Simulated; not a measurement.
The gradient vanishes at this geometry of [C2H7Si]+.

```xyz
10

C     -1.6095     0.1965     0.1988
Si    -0.0247    -0.6213    -0.1784
C      1.5921     0.2123    -0.0820
H     -1.7250     1.0842    -0.4356
H     -2.4652    -0.4644     0.0634
H     -1.5911     0.5637     1.2331
H     -0.0258    -2.0373    -0.5823
H      2.0899     0.1442    -1.0579
H      2.2363    -0.3341     0.6190
H      1.5230     1.2563     0.2219
```
Charge +1, spin multiplicity 1.

Is this stationary point a minimum or a saddle point for B3LYP (VWN5)/def2-TZVP, restricted? Give the evidence from the Hessian.

First-order saddle, 68i cm⁻¹. Modes (cm⁻¹): 68i, 64, 220, 414, 629, 636 (the lowest ones). The lowest imaginary mode moves mainly H6, H4, H5. Stepping along it and relaxing lowers the energy by 0.18 kcal/mol: the bonds are kept (that point against this one: another conformation, C–Si–C–H torsions 0/1/121/122/123/124° against 0/57/59/122/123/179°), and the point group is then C2v (minimum).
